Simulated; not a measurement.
Bk52+, configuration [Kr] 4d9 (the NIST ground configuration).

Calculated with a radial shooting solver on a logarithmic mesh with Libxc functionals: scalar-relativistic Kohn-Sham, PBE, spin-unpolarised, spherical densities, point nucleus.

Energy parts (hartree):
part                       energy
total                 -30165.1630
kinetic                36820.4009
electron-nucleus      -72810.3249
Hartree                 6235.5679
exchange-correlation    -410.8070

Orbitals (lengths in bohr, moments of r in powers of bohr; <r^-3> diverges for s and p1/2; r(max) is where P^2 peaks):
[
 {"orbital": "1s", "occ.": "2", "eigenvalue (hartree)": "-4960.773", "<r^4>": "1.460e-07", "r(max)": "0.007334", "<r^-3>": "-", "<r^2>": "0.0002237"},
 {"orbital": "2s", "occ.": "2", "eigenvalue (hartree)": "-1024.593", "<r^4>": "0.00001946", "r(max)": "0.04435", "<r^-3>": "-", "<r^2>": "0.003321"},
 {"orbital": "2p", "occ.": "6", "eigenvalue (hartree)": "-850.9658", "<r^4>": "0.00001885", "r(max)": "0.03857", "<r^-3>": "59780", "<r^2>": "0.003068"},
 {"orbital": "3s", "occ.": "2", "eigenvalue (hartree)": "-332.9211", "<r^4>": "0.0006617", "r(max)": "0.1257", "<r^-3>": "-", "<r^2>": "0.02099"},
 {"orbital": "3p", "occ.": "6", "eigenvalue (hartree)": "-285.0764", "<r^4>": "0.0008133", "r(max)": "0.1297", "<r^-3>": "15120", "<r^2>": "0.02290"},
 {"orbital": "3d", "occ.": "10", "eigenvalue (hartree)": "-247.9429", "<r^4>": "0.0006207", "r(max)": "0.1062", "<r^-3>": "1593", "<r^2>": "0.01904"},
 {"orbital": "4s", "occ.": "2", "eigenvalue (hartree)": "-147.6764", "<r^4>": "0.01029", "r(max)": "0.2702", "<r^-3>": "-", "<r^2>": "0.08586"},
 {"orbital": "4p", "occ.": "6", "eigenvalue (hartree)": "-130.6214", "<r^4>": "0.01338", "r(max)": "0.2874", "<r^-3>": "4920", "<r^2>": "0.09737"},
 {"orbital": "4d", "occ.": "9", "eigenvalue (hartree)": "-115.9624", "<r^4>": "0.01411", "r(max)": "0.2837", "<r^-3>": "509.0", "<r^2>": "0.09825"},
 {"orbital": "5s", "occ.": "0", "eigenvalue (hartree)": "-82.39497", "<r^4>": "0.09021", "r(max)": "0.4930", "<r^-3>": "-", "<r^2>": "0.2597"},
 {"orbital": "5p", "occ.": "0", "eigenvalue (hartree)": "-74.92392", "<r^4>": "0.1159", "r(max)": "0.5262", "<r^-3>": "2075", "<r^2>": "0.2936"}
]

The highest occupied level is 4d at -3155.5 eV. For comparison, the ionisation energy in NIST's Atomic Spectra Database is 3154 eV (theoretical). In exact Kohn-Sham theory the highest level is minus the ionisation energy, but local and semilocal functionals leave it too shallow, through self-interaction and a potential that decays too fast; potentials with the right tail come closer. The density falls to 0.001 e/bohr^3 at r = 0.84 bohr. Summed over all electrons, <r^2> = 2.035 bohr^2, which gives a Langevin (diamagnetic) susceptibility term of -1.61 x 10^-6 cm^3/mol.

Beside tabulated values, note that spin-unpolarised runs miss the spin-polarisation part of the exchange energy of open shells, and scalar-relativistic runs lack spin-orbit coupling.

Time and hardware: the calculation behind this took 0.11 s of wall time on one thread (processor not recorded).
